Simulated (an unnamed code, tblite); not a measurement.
Isomers of B₂C₄ (singlet), found by a short tight-binding search and relaxed with r2SCAN-D4/def2-SVP in the unnamed code.

The xTB rows come from tblite. Correlated methods freeze 6 core orbitals.

Run but left out: HF/def2-TZVPP (A: restricted singlet, unstable towards broken spin symmetry); BHLYP-D4/def2-TZVP (A: restricted singlet, unstable in another Hartree–Fock run and untested here).

A further structure is left out (at the level of its geometry, restricted singlet, unstable towards broken spin symmetry at other levels and untested here); at PBE0-D4/def2-TZVP its energy lies 0.84 eV below the lowest shown.

A: The restricted singlet is unstable towards broken spin symmetry in Hartree–Fock (as tested in another run); at PBE-D4/def2-TZVP, revPBE-D4/def2-TZVP, r2SCAN-D4/def2-TZVP, PBE0-D4/def2-TZVP this wasn't settled. At CCSD(T)/def2-TZVPP the restricted singlet (for correlated methods, its reference) is unstable: a solution with broken spin symmetry lies lower. B: The restricted singlet is unstable towards broken spin symmetry in Hartree–Fock (as tested in another run); at PBE-D4/def2-TZVP, revPBE-D4/def2-TZVP, r2SCAN-D4/def2-TZVP, PBE0-D4/def2-TZVP this wasn't settled. At CCSD(T)/def2-TZVPP T1 of the charge 0 singlet is large (up to 0.031), so the single-reference result is doubtful. At CCSD(T)/def2-TZVPP the restricted singlet (for correlated methods, its reference) is unstable: a solution with broken spin symmetry lies lower.

Other spin states weren't relaxed.

A:

```xyz
6

B     0.9844   -2.7876   -1.6148
B    -0.9438    3.0530    1.0656
C     0.3530   -1.7805   -0.6451
C    -0.1408    0.5380    0.4004
C     0.1228   -0.6556   -0.1570
C    -0.3756    1.6327    0.9508
```

B:

```xyz
6

B    -0.460    1.044    0.450
B     0.797    0.189    0.913
C    -1.183    0.134   -0.549
C    -0.415   -0.804    0.267
C     0.994   -0.826   -0.217
C     0.267    0.262   -0.865
```

Problem. Estimate their order by electronic energy at PBE0-D4/def2-TZVP, counted from the lowest.

Solution. A (0.00) < B (1.09), in eV.

Problem. Do the other levels pick the same lowest one?

Solution. All that were run do. Energies above each level's lowest (eV):

| level | A | B |
| --- | --- | --- |
| GFN1-xTB | 0.00 | 2.20 |
| GFN2-xTB | 0.00 | 0.87 |
| PBE-D4/def2-TZVP | 0.00 | 0.87 |
| revPBE-D4/def2-TZVP | 0.00 | 1.06 |
| r2SCAN-D4/def2-TZVP | 0.00 | 1.04 |
| PBE0-D4/def2-TZVP | 0.00 | 1.09 |
| MP2/def2-TZVPP | 0.00 | 0.63 |
| CCSD/def2-TZVPP | 0.00 | 2.34 |
| CCSD(T)/def2-TZVPP | 0.00 | 1.72 |
Point groups (tolerance 0.1 Å): A C2, B C2. Lower isomers may exist.

Wall time of the runs with 6 atoms in the input: revPBE-D4/def2-TZVP single point in the unnamed code (2 runs), 1 to 1.2 s each on 4 threads; PBE-D4/def2-TZVP single point in the unnamed code (2 runs), 1.2 to 1.4 s each on 4 threads; PBE0-D4/def2-TZVP single point in the unnamed code (2 runs), 1.4 to 2 s each on 4 threads; r2SCAN-D4/def2-TZVP single point in the unnamed code (2 runs), 2.2 to 2.7 s each on 4 threads; CCSD(T)/def2-TZVPP single point in the unnamed code (2 runs), 29 s each on 4 threads. They ran on Arm Neoverse V2. Each time covers all that its run computed. The hosts were shared, and the unnamed code was a development build.
